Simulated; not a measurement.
Relaxation of SiH2F (start shape: trigonal planar). Method: frozen-core CCSD(T)/def2-TZVP, unrestricted.

Input:
```yaml
crystal:
  periodic: [false, false, false]
  atoms:
    - { symbol: Si, position_ang: [0.0337, 0.0583, 0.0] }
    - { symbol: H, position_ang: [1.5047, 0.0583, 0.0] }
    - { symbol: H, position_ang: [-0.7019, 1.3323, 0.0] }
    - { symbol: F, position_ang: [-0.8365, -1.4489, 0.0] }
basis:
  gaussian: { orbitals: def2-TZVP }
correlation:
  method: ccsd_t
scf:
  omitted_lower_state_checks: [cluster_reference, increment]
magnetization:
  spin_polarized: true
  initial_magnetization: 1
relax:
  f_tol: 0.004
  max_steps: 150
  escape_saddle: false
```

Output:

```
[...]
perturbative tasks: 29925 of 39900
perturbative tasks: 31920 of 39900
perturbative tasks: 33915 of 39900
perturbative tasks: 35910 of 39900
perturbative tasks: 37905 of 39900
perturbative correction -0.28848345 eV, -0.0106015711 hartree
the calculation of the forces begins
relax step   4: F+E_penalty+E_count = -10611.37200768 eV  Δ(F+E_penalty+E_count) = -7.602e-3 eV  max|allowed force component| = 4.757e-2 eV/Å  Δτ_max = 0.0203 Å  (33 SCF iters, accepted)
these checks for a lower state are left out or cut short: starts, cluster_reference, orbital_swaps, neighbouring_geometries, increment
integrals: 0.09 GiB planned
568 factors; integrals over basis functions are off by at most 3.8e-4 eV
mean field: 0.15 GiB planned
mean field -10600.89731560 eV, -389.5757908020 hartree, gradient 2.6e-6 eV, S^2 0.772936; 0 other end points of the search recorded, 0 dependent functions left out
6 core orbitals not correlated
reference -10600.89731560 eV, -389.5757908020 hartree; 7, 6 occupied and 67, 68 virtual orbitals, 568 factors
densities: 0.49 GiB planned
second order -9.64385226 eV of doubles, -0.00000000 eV of singles
coupled cluster: 0.35 GiB planned
cycle   1  -9.85286002 eV  change   -2.1e-1 eV  update   7.5e-2  0.31 s
cycle   2  -10.11433205 eV  change   -2.6e-1 eV  update   2.5e-2  0.31 s
cycle   3  -10.19072198 eV  change   -7.6e-2 eV  update   1.4e-2  0.30 s
cycle   4  -10.18479046 eV  change    5.9e-3 eV  update   4.3e-3  0.30 s
cycle   5  -10.18583388 eV  change   -1.0e-3 eV  update   1.7e-3  0.36 s
cycle   6  -10.18654153 eV  change   -7.1e-4 eV  update   4.8e-4  0.32 s
cycle   7  -10.18638264 eV  change    1.6e-4 eV  update   1.7e-4  0.32 s
cycle   8  -10.18640056 eV  change   -1.8e-5 eV  update   4.7e-5  0.31 s
cycle   9  -10.18642386 eV  change   -2.3e-5 eV  update   1.6e-5  0.32 s
cycle  10  -10.18641878 eV  change    5.1e-6 eV  update   5.3e-6  0.30 s
cycle  11  -10.18642099 eV  change   -2.2e-6 eV  update   1.9e-6  0.31 s
cycle  12  -10.18642166 eV  change   -6.7e-7 eV  update   6.0e-7  0.31 s
perturbative tasks: 0 of 39900
perturbative tasks: 1995 of 39900
perturbative tasks: 3990 of 39900
perturbative tasks: 5985 of 39900
perturbative tasks: 7980 of 39900
perturbative tasks: 9975 of 39900
perturbative tasks: 11970 of 39900
perturbative tasks: 13965 of 39900
perturbative tasks: 15960 of 39900
perturbative tasks: 17955 of 39900
perturbative tasks: 19950 of 39900
perturbative tasks: 21945 of 39900
perturbative tasks: 23940 of 39900
perturbative tasks: 25935 of 39900
perturbative tasks: 27930 of 39900
perturbative tasks: 29925 of 39900
perturbative tasks: 31920 of 39900
perturbative tasks: 33915 of 39900
perturbative tasks: 35910 of 39900
perturbative tasks: 37905 of 39900
perturbative correction -0.28831901 eV, -0.0105955282 hartree
the calculation of the forces begins
relax step   5: F+E_penalty+E_count = -10611.37205627 eV  Δ(F+E_penalty+E_count) = -4.859e-5 eV  max|allowed force component| = 8.106e-3 eV/Å  Δτ_max = 0.0011 Å  (27 SCF iters, accepted)
these checks for a lower state are left out or cut short: starts, cluster_reference, orbital_swaps, neighbouring_geometries, increment
integrals: 0.09 GiB planned
568 factors; integrals over basis functions are off by at most 3.8e-4 eV
mean field: 0.15 GiB planned
mean field -10600.89743508 eV, -389.5757951927 hartree, gradient 7.9e-6 eV, S^2 0.772929; 0 other end points of the search recorded, 0 dependent functions left out
6 core orbitals not correlated
reference -10600.89743508 eV, -389.5757951927 hartree; 7, 6 occupied and 67, 68 virtual orbitals, 568 factors
densities: 0.49 GiB planned
second order -9.64375323 eV of doubles, -0.00000000 eV of singles
coupled cluster: 0.35 GiB planned
cycle   1  -9.85279788 eV  change   -2.1e-1 eV  update   7.5e-2  0.31 s
cycle   2  -10.11424855 eV  change   -2.6e-1 eV  update   2.5e-2  0.33 s
cycle   3  -10.19062147 eV  change   -7.6e-2 eV  update   1.4e-2  0.30 s
cycle   4  -10.18469100 eV  change    5.9e-3 eV  update   4.3e-3  0.29 s
cycle   5  -10.18573375 eV  change   -1.0e-3 eV  update   1.7e-3  0.32 s
cycle   6  -10.18644119 eV  change   -7.1e-4 eV  update   4.8e-4  0.26 s
cycle   7  -10.18628220 eV  change    1.6e-4 eV  update   1.7e-4  0.27 s
cycle   8  -10.18630016 eV  change   -1.8e-5 eV  update   4.7e-5  0.28 s
cycle   9  -10.18632351 eV  change   -2.3e-5 eV  update   1.6e-5  0.27 s
cycle  10  -10.18631838 eV  change    5.1e-6 eV  update   5.3e-6  0.28 s
cycle  11  -10.18632067 eV  change   -2.3e-6 eV  update   1.9e-6  0.30 s
cycle  12  -10.18632129 eV  change   -6.3e-7 eV  update   6.0e-7  0.29 s
perturbative tasks: 0 of 39900
perturbative tasks: 1995 of 39900
perturbative tasks: 3990 of 39900
perturbative tasks: 5985 of 39900
perturbative tasks: 7980 of 39900
perturbative tasks: 9975 of 39900
perturbative tasks: 11970 of 39900
perturbative tasks: 13965 of 39900
perturbative tasks: 15960 of 39900
perturbative tasks: 17955 of 39900
perturbative tasks: 19950 of 39900
perturbative tasks: 21945 of 39900
perturbative tasks: 23940 of 39900
perturbative tasks: 25935 of 39900
perturbative tasks: 27930 of 39900
perturbative tasks: 29925 of 39900
perturbative tasks: 31920 of 39900
perturbative tasks: 33915 of 39900
perturbative tasks: 35910 of 39900
perturbative tasks: 37905 of 39900
perturbative correction -0.28830362 eV, -0.0105949627 hartree
the calculation of the forces begins
relax step   6: F+E_penalty+E_count = -10611.37205999 eV  Δ(F+E_penalty+E_count) = -3.726e-6 eV  max|allowed force component| = 2.744e-4 eV/Å  Δτ_max = 0.0007 Å  (23 SCF iters, accepted)
these checks for a lower state are left out or cut short: cluster_reference, increment
integrals: 0.09 GiB planned
568 factors; integrals over basis functions are off by at most 3.8e-4 eV
mean field: 0.15 GiB planned
mean field evaluation 64: about -10599.4566 eV, gradient 1.8e1 eV
mean field -10600.89743508 eV, -389.5757951927 hartree, gradient 7.9e-6 eV, S^2 0.772929; 1 other end points of the search recorded, 0 dependent functions left out
6 core orbitals not correlated
reference -10600.89743508 eV, -389.5757951927 hartree; 7, 6 occupied and 67, 68 virtual orbitals, 568 factors
densities: 0.49 GiB planned
second order -9.64375323 eV of doubles, -0.00000000 eV of singles
coupled cluster: 0.35 GiB planned
cycle   1  -9.85279788 eV  change   -2.1e-1 eV  update   7.5e-2  0.27 s
cycle   2  -10.11424855 eV  change   -2.6e-1 eV  update   2.5e-2  0.27 s
cycle   3  -10.19062147 eV  change   -7.6e-2 eV  update   1.4e-2  0.28 s
cycle   4  -10.18469100 eV  change    5.9e-3 eV  update   4.3e-3  0.30 s
cycle   5  -10.18573375 eV  change   -1.0e-3 eV  update   1.7e-3  0.39 s
cycle   6  -10.18644119 eV  change   -7.1e-4 eV  update   4.8e-4  0.39 s
cycle   7  -10.18628220 eV  change    1.6e-4 eV  update   1.7e-4  0.35 s
cycle   8  -10.18630015 eV  change   -1.8e-5 eV  update   4.7e-5  0.36 s
cycle   9  -10.18632352 eV  change   -2.3e-5 eV  update   1.6e-5  0.32 s
cycle  10  -10.18631839 eV  change    5.1e-6 eV  update   5.3e-6  0.30 s
cycle  11  -10.18632066 eV  change   -2.3e-6 eV  update   1.9e-6  0.32 s
cycle  12  -10.18632128 eV  change   -6.3e-7 eV  update   6.0e-7  0.37 s
perturbative tasks: 0 of 39900
perturbative tasks: 1995 of 39900
perturbative tasks: 3990 of 39900
perturbative tasks: 5985 of 39900
perturbative tasks: 7980 of 39900
perturbative tasks: 9975 of 39900
perturbative tasks: 11970 of 39900
perturbative tasks: 13965 of 39900
perturbative tasks: 15960 of 39900
perturbative tasks: 17955 of 39900
perturbative tasks: 19950 of 39900
perturbative tasks: 21945 of 39900
perturbative tasks: 23940 of 39900
perturbative tasks: 25935 of 39900
perturbative tasks: 27930 of 39900
perturbative tasks: 29925 of 39900
perturbative tasks: 31920 of 39900
perturbative tasks: 33915 of 39900
perturbative tasks: 35910 of 39900
perturbative tasks: 37905 of 39900
perturbative correction -0.28830362 eV, -0.0105949627 hartree
the calculation of the forces begins
Total energy: -10611.37205998 eV, -389.9607305581 hartree
Atom 0 at     0.042942     0.074379     0.000000 Å, force    -0.000057    -0.000093     0.000000 eV/Å
Atom 1 at     1.498856    -0.040068    -0.000000 Å, force     0.000274    -0.000053    -0.000000 eV/Å
Atom 2 at    -0.784144     1.278004    -0.000000 Å, force    -0.000182     0.000209    -0.000000 eV/Å
Atom 3 at    -0.757654    -1.312315    -0.000000 Å, force    -0.000036    -0.000062    -0.000000 eV/Å
Dipole moment:     0.126354     0.218855    -0.000000 e Å
Checks for a lower state left out: cluster_reference, increment
```

Vibrations at the relaxed geometry, end of the output:

```
perturbative tasks: 25935 of 39900
perturbative tasks: 27930 of 39900
perturbative tasks: 29925 of 39900
perturbative tasks: 31920 of 39900
perturbative tasks: 33915 of 39900
perturbative tasks: 35910 of 39900
perturbative tasks: 37905 of 39900
perturbative correction -0.28851356 eV, -0.0106026779 hartree
the calculation of the forces begins
WARN: phonons: modes at or below zero, which the zero-point energy, F, S and C_V leave out: 1, the lowest at -1120.24 cm⁻¹ …
Total energy: -10611.37206218 eV, -389.9607306387 hartree
Atom 0 at     0.042942     0.074379     0.000000 Å, force    -0.000073    -0.000126     0.000000 eV/Å
Atom 1 at     1.498856    -0.040068     0.000000 Å, force     0.000273    -0.000053     0.000000 eV/Å
Atom 2 at    -0.784144     1.278004     0.000000 Å, force    -0.000182     0.000210     0.000000 eV/Å
Atom 3 at    -0.757654    -1.312315     0.000000 Å, force    -0.000018    -0.000031    -0.000000 eV/Å
Dipole moment:     0.126354     0.218854     0.000000 e Å
Vibrations: -1120.24 650.75 874.92 930.06 2337.14 2392.30 cm⁻¹, zero-point energy 0.445423 eV
Checks for a lower state left out: cluster_reference, increment
```

Outcome: the intended bonds are there, in a shape that is trigonal planar; first-order saddle, 1120i cm⁻¹. The symmetry of the start probably held the run here. Following the imaginary mode down leads 14.5 kcal/mol lower, to a minimum (same bonds, pyramidal, angles summing to 328°; Cs). <S²> of the reference = 0.77 at the planar saddle and 0.75 at the pyramidal minimum. Bonds are judged by distance (1.2 times the sum of covalent radii, 1.32 for bridging hydrogen, 1.5 where pieces are held stiffly; atoms across a flat four-ring of two O, N, S or halogen bridges, and doubly bridged s-block atoms, are not joined).
